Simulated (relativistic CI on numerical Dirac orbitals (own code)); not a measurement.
**Energy levels of Mc41+**

These numbers are calculated, not measured: Dirac-Coulomb-Breit CI, separate exchange-only KLI orbitals for each configuration, model QED, unscaled Slater integrals (own radial code, finite nucleus).

Configurations in the expansion (outside the closed core [Kr] 4d10 4f14): 5s2.5p6.5d6, 5s2.5p6.5d5.5f, 5s2.5p5.5d7, 5s2.5p6.5d5.5g, 5s2.5p6.5d5.6s, 5s2.5p5.5d6.5f, 5s.5p6.5d7, 5s2.5p6.5d4.5f.6s, 5s2.5p6.5d5.6p, 5s2.5p5.5d6.5g, 5s.5p6.5d6.5f, 5s2.5p6.5d4.6s.6p, 5s2.5p6.5d5.7s, 5s2.5p6.5d5.8s, 5s2.5p6.5d4.6s2, 5s2.5p6.5d3.5f.6s2, 5s2.5p6.5d3.5g.6s2, 5s2.5p5.5d4.5f.6s2, 5p6.5d8, 5p5.5d9, 5p5.5d8.5f. Double excitations out of closed p, d and f shells are left out; levels of such configurations are missing from the list, as are those of other unlisted configurations, and high levels can miss mixing partners. These lack a partner that the ground configuration has and come out too high: 5s2.5p5.5d6.5g.

The lowest level is 5s2.5p6.5d6 3F_4, with 42 % of that term; Hund's rules for 5s2.5p6.5d6 give 5D with J = 4, of which the calculation keeps J, while another term leads.

| No. | Configuration | Term | J | E (eV) | % | Next component (%) | Landé g | jj configuration (%) |
| --- | --- | --- | --- | --- | --- | --- | --- | --- |
| 1 | 5s2.5p6.5d6 | 3F | 4 | 0.000 | 42 | 25 5D | 1.220 | 5d5/2^2 (99) |
| 2 | 5s2.5p6.5d6 | 3P | 2 | 2.883 | 36 | 23 3D | 1.235 | 5d5/2^2 (99) |
| 3 | 5s2.5p6.5d6 | 3P | 0 | 10.567 | 59 | 30 1S |  | 5d5/2^2 (97) |
| 4 | 5s2.5p6.5d6 | 5D | 3 | 42.899 | 55 | 28 3F | 1.323 | 5d3/2^3 5d5/2^3 (99) |
| 5 | 5s2.5p6.5d6 | 5D | 4 | 43.117 | 46 | 22 3H | 1.192 | 5d3/2^3 5d5/2^3 (99) |
| 6 | 5s2.5p6.5d6 | 5D | 1 | 44.876 | 41 | 31 3P | 1.213 | 5d3/2^3 5d5/2^3 (99) |
| 7 | 5s2.5p6.5d6 | 3G | 5 | 46.100 | 62 | 37 3H | 1.133 | 5d3/2^3 5d5/2^3 (99) |
| 8 | 5s2.5p6.5d6 | 3H | 6 | 46.266 | 63 | 36 1I | 1.101 | 5d3/2^3 5d5/2^3 (99) |
| 9 | 5s2.5p6.5d6 | 3F | 2 | 48.809 | 46 | 26 3P | 1.004 | 5d3/2^3 5d5/2^3 (99) |
| 10 | 5s2.5p6.5d6 | 3D | 3 | 49.361 | 32 | 25 3G | 1.066 | 5d3/2^3 5d5/2^3 (99) |
| 11 | 5s2.5p6.5d6 | 3P | 0 | 52.044 | 55 | 38 1S |  | 5d3/2^3 5d5/2^3 (97) |
| 12 | 5s2.5p6.5d6 | 3P | 1 | 54.284 | 73 | 20 3D | 1.292 | 5d3/2^3 5d5/2^3 (99) |
| 13 | 5s2.5p6.5d6 | 1G | 4 | 54.694 | 49 | 24 3F | 1.054 | 5d3/2^3 5d5/2^3 (98) |
| 14 | 5s2.5p6.5d6 | 3F | 3 | 54.961 | 58 | 35 1F | 1.063 | 5d3/2^3 5d5/2^3 (99) |
| 15 | 5s2.5p6.5d6 | 1D | 2 | 55.024 | 27 | 25 3P | 1.128 | 5d3/2^3 5d5/2^3 (97) |
| 16 | 5s2.5p6.5d6 | 5D | 2 | 88.113 | 65 | 22 3P | 1.427 | 5d3/2^2 5d5/2^4 (99) |
| 17 | 5s2.5p6.5d6 | 5D | 0 | 89.182 | 66 | 31 1S |  | 5d3/2^2 5d5/2^4 (99) |
| 18 | 5s2.5p6.5d6 | 3H | 4 | 90.301 | 41 | 34 3F | 1.111 | 5d3/2^2 5d5/2^4 (99) |
| 19 | 5s2.5p6.5d6 | 5D | 3 | 91.035 | 36 | 18 3G | 1.204 | 5d3/2^2 5d5/2^4 (98) |
| 20 | 5s2.5p6.5d6 | 3H | 5 | 91.883 | 62 | 37 3G | 1.092 | 5d3/2^2 5d5/2^4 (99) |
| 21 | 5s2.5p6.5d6 | 1I | 6 | 93.228 | 63 | 36 3H | 1.057 | 5d3/2^2 5d5/2^4 (99) |
| 22 | 5s2.5p6.5d6 | 3F | 3 | 94.302 | 44 | 34 3G | 0.996 | 5d3/2^2 5d5/2^4 (99) |
| 23 | 5s2.5p6.5d6 | 3D | 1 | 94.536 | 51 | 38 3P | 0.983 | 5d3/2^2 5d5/2^4 (98) |
| 24 | 5s2.5p6.5d6 | 1G | 4 | 95.725 | 48 | 39 3G | 1.042 | 5d3/2^2 5d5/2^4 (99) |
| 25 | 5s2.5p6.5d6 | 3F | 2 | 96.197 | 35 | 30 3P | 1.051 | 5d3/2^2 5d5/2^4 (98) |
| 26 | 5s2.5p6.5d6 | 3F | 2 | 100.871 | 62 | 24 3P | 0.925 | 5d3/2^2 5d5/2^4 (99) |
| 27 | 5s2.5p6.5d6 | 3F | 4 | 102.098 | 62 | 33 1G | 1.162 | 5d3/2^2 5d5/2^4 (99) |
| 28 | 5s2.5p6.5d6 | 1D | 2 | 108.004 | 72 | 11 3P | 1.026 | 5d3/2^2 5d5/2^4 (98) |
| 29 | 5s2.5p6.5d6 | 1S | 0 | 114.874 | 77 | 21 3P |  | 5d3/2^2 5d5/2^4 (98) |
| 30 | 5s2.5p6.5d6 | 3P | 1 | 136.262 | 57 | 42 5D | 1.497 | 5d3/2 5d5/2^5 (99) |
| 31 | 5s2.5p6.5d6 | 1G | 4 | 140.746 | 34 | 24 3F | 1.038 | 5d3/2 5d5/2^5 (99) |
| 32 | 5s2.5p6.5d6 | 3P | 2 | 142.585 | 27 | 26 1D | 1.169 | 5d3/2 5d5/2^5 (98) |
| 33 | 5s2.5p6.5d6 | 3F | 3 | 143.231 | 36 | 23 1F | 1.071 | 5d3/2 5d5/2^5 (99) |
| 34 | 5s2.5p6.5d6 | 3P | 0 | 186.937 | 62 | 22 1S |  | 5d5/2^6 (99) |
| 35 | 5s2.5p6.5d5.5f | 3H° | 4 | 218.176 | 19 | 18 3G° | 1.054 | 5d5/2 5f5/2 (93) |
| 36 | 5s2.5p6.5d5.5f | 3G° | 3 | 219.228 | 18 | 18 3F° | 1.068 | 5d5/2 5f5/2 (91) |
| 37 | 5s2.5p6.5d5.5f | 3F° | 2 | 221.122 | 24 | 17 3D° | 1.033 | 5d5/2 5f5/2 (96) |
| 38 | 5s2.5p5.5d7 | 5G° | 6 | 221.520 | 57 | 35 3H° | 1.251 | 5p3/2^3 5d5/2^3 (95) |
| 39 | 5s2.5p6.5d5.5f | 3D° | 1 | 222.578 | 22 | 22 5D° | 1.107 | 5d5/2 5f5/2 (88) |
| 40 | 5s2.5p6.5d5.5f | 3G° | 5 | 223.056 | 15 | 15 3H° | 1.114 | 5d5/2 5f5/2 (72) |
| 41 | 5s2.5p5.5d7 | 3G° | 5 | 223.441 | 34 | 26 5F° | 1.178 | 5p3/2^3 5d5/2^3 (73) |
| 42 | 5s2.5p6.5d5.5f | 3P° | 0 | 224.177 | 26 | 25 5s2.5p5.5d7 3P° |  | 5d5/2 5f5/2 (55) |
| 43 | 5s2.5p5.5d7 | 3D° | 3 | 224.259 | 45 | 16 3F° | 1.240 | 5p3/2^3 5d5/2^3 (89) |
| 44 | 5s2.5p5.5d7 | 3P° | 0 | 224.664 | 34 | 19 1S° |  | 5p3/2^3 5d5/2^3 (56) |
| 45 | 5s2.5p5.5d7 | 3P° | 2 | 226.475 | 24 | 19 3D° | 1.222 | 5p3/2^3 5d5/2^3 (67) |

Energies count from the lowest computed level; ° marks odd parity. Filled j subshells are mostly left out of the jj labels.

The mean weight of the leading LS term, summed over parents, in these 45 levels is 46 %, and that of the leading jj configuration (from the same eigenvectors) 94 %, so jj coupling describes them better and the LS labels are nominal.

At this charge energies of transitions that change n are usually good to better than 1 %, and those within a shell (Δn = 0) to a few per cent.

LS names give the leading component of a level, which can be under half, so a name can repeat, a term be missing and a line seem to break the LS rules.

Cost: the calculation behind this took 19 s (wall time) on one thread of Intel Xeon Platinum 8375C (Ice Lake). The host was shared, so the time is rough.
